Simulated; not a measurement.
Question: Calculated with a radial shooting solver on a logarithmic mesh with Libxc functionals: scalar-relativistic Kohn-Sham, LDA (Slater exchange, Perdew-Wang correlation), spin-unpolarised, spherical densities, finite nucleus; Fermi nuclear charge, rms radius of each element as measured or else 0.836 A^(1/3) + 0.57 fm. Response by self-consistent Sternheimer equations with the Hartree and adiabatic LDA kernel, the relativistic mass of each level held fixed and spin-orbit coupling left out. For heavy and open-shell atoms this level of theory can miss by tens of per cent. Rank Zr, Yb+, Bk2+, Os3+, Er+, I, Ho, U (NIST ground configurations) by static dipole polarisability, largest first.

Answer: U 149.1, Ho 139.9, Zr 110.4, Er+ 57.36, Yb+ 52.73, I 34.19, Bk2+ 12.40, Os3+ 7.312 bohr^3.

Timing: 8 timed runs behind this took 1.3 to 2.9 s of wall time each (median 2.2 s), on one thread (processor not recorded).
